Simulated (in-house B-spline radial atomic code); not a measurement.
Orbital energies and mean radii along the 43-electron series, configuration [Kr] 4d7. The effective charge is n√(-2ε), a non-relativistic measure. Computed with an all-electron radial atomic-structure program (B-spline basis): Dirac-Hartree-Fock, average of the configuration, finite nuclei.

```
  ion   Z  energy of 4d5/2 (Eh)  mean radius of 4d5/2 (bohr)  energy of 4s1/2 (Eh)  mean radius of 4s1/2 (bohr)  energy of 4p1/2 (Eh)  mean radius of 4p1/2 (bohr)  effective charge of 4d5/2
 W31+  74               -47.083                       0.4415               -61.279                      0.41831               -57.255                      0.41779                     38.816
Re32+  75               -49.636                      0.43197               -64.395                      0.40968               -60.263                       0.4088                     39.854
Os33+  76                     ?                            ?                     ?                            ?                     ?                            ?                          ?
Ir34+  77               -54.934                      0.41412               -70.878                      0.39331               -66.524                      0.39179                     41.927
Pt35+  78               -57.678                      0.40574               -74.246                      0.38554                -69.78                      0.38374                     42.961
Au36+  79               -60.485                       0.3977                 -77.7                      0.37803               -73.121                      0.37597                     43.995
Hg37+  80                     ?                            ?                     ?                            ?                     ?                            ?                          ?
Tl38+  81               -66.291                      0.38256               -84.869                      0.36372                -80.06                      0.36119                     46.058
Pb39+  82               -69.289                      0.37541               -88.586                       0.3569                -83.66                      0.35416                     47.088
Bi40+  83               -72.351                      0.36853               -92.393                      0.35029                -87.35                      0.34736                     48.117
Po41+  84                     ?                            ?                     ?                            ?                     ?                            ?                          ?
At42+  85               -78.667                      0.35551               -100.28                      0.33764                   -95                      0.33436                     50.173
Rn43+  86                -81.92                      0.34934               -104.37                      0.33159               -98.963                      0.32816                       51.2
```

(1) Fill in the row of Os33+.

(2) Fill in the row of Hg37+.

(3) Fill in the row of Po41+.

(4) How does the screening of 4d5/2 change?

Answers

(1) energy of 4d5/2 (Eh): -52.253; mean radius of 4d5/2 (bohr): 0.42285; energy of 4s1/2 (Eh): -67.594; mean radius of 4s1/2 (bohr): 0.40135; energy of 4p1/2 (Eh): -63.352; mean radius of 4p1/2 (bohr): 0.40014; effective charge of 4d5/2: 40.891.

(2) energy of 4d5/2 (Eh): -63.356; mean radius of 4d5/2 (bohr): 0.38998; energy of 4s1/2 (Eh): -81.24; mean radius of 4s1/2 (bohr): 0.37076; energy of 4p1/2 (Eh): -76.547; mean radius of 4p1/2 (bohr): 0.36846; effective charge of 4d5/2: 45.027.

(3) energy of 4d5/2 (Eh): -75.477; mean radius of 4d5/2 (bohr): 0.3619; energy of 4s1/2 (Eh): -96.291; mean radius of 4s1/2 (bohr): 0.34387; energy of 4p1/2 (Eh): -91.129; mean radius of 4p1/2 (bohr): 0.34076; effective charge of 4d5/2: 49.145.

(4) Z less the effective charge goes from 35.18 at Z = 74 to 34.80 at Z = 86; as the effective charge is taken from the energy by the non-relativistic formula, relativistic binding enters this too.

Timing: 13 timed runs behind this took 0.45 to 1.2 s of wall time each (median 0.72 s), on one thread (processor not recorded).
